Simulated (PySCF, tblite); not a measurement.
Isomers of C7H7O2 (doublet state), one GFN2-xTB conformer each. Single-point energies are computed at B3LYP/pcH-1 (PySCF, gas phase, no added dispersion term), electronic only. GFN2-xTB treats the open shell by occupation alone, and not every SCF solution was tested for stability.

```tsv
SMILES	GFN2-xTB relative energy (kcal/mol)
[CH2]C1=C(C=C)[C@H]1OC=O	14.1
CCC1=[C]C(=O)CC1=O	0.0
```

Conformers: `[CH2:1][C:2]1=[C:3]([CH:4]=[CH2:5])[C@H:6]1[O:7][CH:8]=[O:9]` (doublet state) with H–C1–C2–C3 4° and -176°, C2–C3–C4–C5 172°, C3–C6–O7–C8 -152°, C6–O7–C8–O9 1°; `[CH3:1][CH2:2][C:3]1=[C:4][C:5](=[O:6])[CH2:7][C:8]1=[O:9]` (doublet state) with C1–C2–C3–C4 105°.

Task: What does B3LYP/pcH-1 give for the same structures?

Result: 
```tsv
SMILES	B3LYP/pcH-1 E (Eh)	B3LYP/pcH-1 (kcal/mol)	GFN2-xTB (kcal/mol)	point group
CCC1=[C]C(=O)CC1=O	-421.33493	0.0	0.0	C1
[CH2]C1=C(C=C)[C@H]1OC=O	-421.30099	21.3	14.1	C1
```

Both levels put the same isomer lowest. As drawn, the higher has a three-membered ring, which the lower lacks.

Task: What happens when harmonic zero-point energies from GFN2-xTB frequencies are added?

Result: 
```csv
SMILES,ZPE (kcal/mol),electronic (kcal/mol),with ZPE (kcal/mol)
CCC1=[C]C(=O)CC1=O,75.0,0.0,0.0
[CH2]C1=C(C=C)[C@H]1OC=O,72.6,21.3,18.9
```

The zero-point energies span 2.4 kcal/mol. The order is unchanged.

Wall-clock times with 16 atoms in the input, where recorded: PySCF (2 runs), 88 s to 1.7 min each. They ran on one thread of Arm Neoverse V1 (where recorded). Each time covers all that its run computed. Some hosts were shared, so the times are rough.
